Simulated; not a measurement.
All-electron atom: Lr4+ in [Rn] 5f13 (the NIST ground configuration). Method: scalar-relativistic Kohn-Sham, BLYP, spin-polarised, spherical densities, point nucleus; open shells are filled with parallel spins first (spin-orbit coupling, left out, can overturn this in heavy ions); computed with a radial shooting solver on a logarithmic mesh with Libxc functionals.

Normalised radial functions P(r) = r R(r), r in bohr:

```
   r/bohr * 6s down, o 6p down, + 5f down (the largest magnitude, 1.14, reaches the edge; | marks zero, & curves that meet)
0.0005617                             & *
0.0007491                             & *
 0.001007                             & *
 0.001343                             &  *
 0.001792                             &  *
 0.002409                             &   *
 0.003213                             +o  *
 0.004285                             +o  *
 0.005761                             +o *
 0.007684                             + o*
  0.01025                             +*o
  0.01378                            *+  o
  0.01838                          *  +   o
  0.02451                        *    +    o
  0.03295                        *    +   o
  0.04395                          *  |+o
  0.05862                           o | &
  0.07882                        o    |   +  *
   0.1051                       o     |      *+
   0.1402                            &|           +
   0.1885                   *         |      o      +
   0.2514                      *      |       o   +
   0.3353                            o| +    *
   0.4473                 +o          |              *
   0.6013     +              o        |  *
    0.802   +       *                 |      o
     1.07  *    +                     |                    o
    1.438         *     +             |                      o
    1.918                    * +      |              o
    2.558                          +* |     o
     3.44                            +* o
    4.588                             &
```

6s down: eigenvalue -113.19 eV, 5 radial nodes at r = 0.0123, 0.0522, 0.135, 0.294, 0.623 bohr, <r> = 1.16 bohr, 90 % of the charge inside 1.64 bohr. 6p down: eigenvalue -70.181 eV, 4 radial nodes at r = 0.0510, 0.145, 0.327, 0.719 bohr, <r> = 1.45 bohr, 90 % of the charge inside 2.08 bohr. 5f down: eigenvalue -54.546 eV, 1 radial node at r = 0.350 bohr, <r> = 0.954 bohr, 90 % of the charge inside 1.49 bohr.

Run time: the run behind this took 0.51 s (wall time) on one thread (processor not recorded).
